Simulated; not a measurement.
Values are calculated unless marked as measured or tabulated.
All-electron atom: Pm2+ in [Xe] 4f5. Level of theory: Dirac Kohn-Sham, PBE, spin-unpolarised, spherical densities, finite nucleus; open shells fill j = l - 1/2 first; Fermi nuclear charge, rms radius 4.962 fm (a radial shooting solver on a logarithmic mesh with Libxc functionals).

Unscreened Slater integrals over Kohn-Sham orbitals (cm^-1). Large and small components are both included. Empty in this configuration: 4f7/2.

integral,value
"F0(4f5/2,4f5/2)",201430
"F2(4f5/2,4f5/2)",91900
"F4(4f5/2,4f5/2)",56938
"F0(4f5/2,5p3/2)",135840
"F2(4f5/2,5p3/2)",49182
"G2(4f5/2,5p3/2)",28841
"G4(4f5/2,5p3/2)",21552
"F0(4f5/2,5p1/2)",141610
"G2(4f5/2,5p1/2)",32351
"F0(4f5/2,5s1/2)",154220
"G3(4f5/2,5s1/2)",33086
"F0(4f5/2,4f7/2)",199960
"F2(4f5/2,4f7/2)",91128
"F4(4f5/2,4f7/2)",56440
"G2(4f5/2,4f7/2)",90975
"G4(4f5/2,4f7/2)",56350
"G6(4f5/2,4f7/2)",40338
"F0(5p3/2,5p3/2)",115690
"F2(5p3/2,5p3/2)",62333
"F0(5p3/2,5p1/2)",118690
"G2(5p3/2,5p1/2)",63425
"F0(5p3/2,5s1/2)",124770
"G1(5p3/2,5s1/2)",82200
"F0(5p3/2,4f7/2)",135360
"F2(5p3/2,4f7/2)",49420
"G2(5p3/2,4f7/2)",29350
"G4(5p3/2,4f7/2)",21868
"F0(5p1/2,5p1/2)",122020
"F0(5p1/2,5s1/2)",128790
"G1(5p1/2,5s1/2)",87990
"F0(5p1/2,4f7/2)",141080
"G4(5p1/2,4f7/2)",24289
"F0(5s1/2,5s1/2)",137090
"F0(5s1/2,4f7/2)",153550
"G3(5s1/2,4f7/2)",33425
"F0(4f7/2,4f7/2)",198520
"F2(4f7/2,4f7/2)",90377
"F4(4f7/2,4f7/2)",55957
"F6(4f7/2,4f7/2)",40051

Timing: the run behind this took 0.13 s on one thread of Arm Neoverse V2. The host was shared, so the time is rough.
